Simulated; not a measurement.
Polarisabilities and homonuclear dispersion coefficients (atomic units). Level of theory: scalar-relativistic Kohn-Sham, PBE, spin-polarised, spherical densities, finite nucleus; open shells are filled with parallel spins first (spin-orbit coupling, left out, can overturn this in heavy ions); Fermi nuclear charge, rms radius of each element as measured or else 0.836 A^(1/3) + 0.57 fm (a radial shooting solver on a logarithmic mesh with Libxc functionals). Response by self-consistent Sternheimer equations with the Hartree and adiabatic LDA kernel, the relativistic mass of each level held fixed and spin-orbit coupling left out. For heavy and open-shell atoms this level of theory can miss by tens of per cent. "Uncoupled" leaves out the induced potential. Quadrupole and octupole values are given only where no p, d or f shell is open.

Sr: configuration [Kr] 5s2; alpha1 (bohr^3) 187.9; alpha1, uncoupled 346.9; alpha2 (bohr^5) 4842; alpha3 (bohr^7) 124400; C6 2963; C8 386800; recommended alpha1 197.2 +/- 0.2
Cm: configuration [Rn] 5f7 6d1 7s2; alpha1 (bohr^3) 135.4; alpha1, uncoupled 260.6; C6 2053; recommended alpha1 144 +/- 25
Lr: configuration [Rn] 5f14 7s2 7p1; alpha1 (bohr^3) 158.4; alpha1, uncoupled 134.7; C6 2471; recommended alpha1 320 +/- 20
W: configuration [Xe] 4f14 5d4 6s2; alpha1 (bohr^3) 69.15; alpha1, uncoupled 140.5; C6 840.0; recommended alpha1 68 +/- 15
Cs2+: configuration [Kr] 4d10 5s2 5p5; alpha1 (bohr^3) 11.75; alpha1, uncoupled 19.80; C6 85.82
Sn2+: configuration [Kr] 4d10 5s2; alpha1 (bohr^3) 14.73; alpha1, uncoupled 27.85; alpha2 (bohr^5) 55.52; alpha3 (bohr^7) 405.2; C6 82.88; C8 1836
Sb: configuration [Kr] 4d10 5s2 5p3; alpha1 (bohr^3) 47.91; alpha1, uncoupled 72.77; C6 525.0; recommended alpha1 43 +/- 2
Tl: configuration [Hg] 6p1; alpha1 (bohr^3) 89.82; alpha1, uncoupled 116.6; C6 911.7; recommended alpha1 50 +/- 2
Fr3+: configuration [Hg] 6p4; alpha1 (bohr^3) 10.91; alpha1, uncoupled 18.03; C6 82.52

Recommended values: Schwerdtfeger and Nagle, table of static dipole polarisabilities (2023 update), measured or computed.

Cost: 9 timed runs behind this took 2 to 4.8 s of wall time each (median 3.5 s), on one thread (processor not recorded).
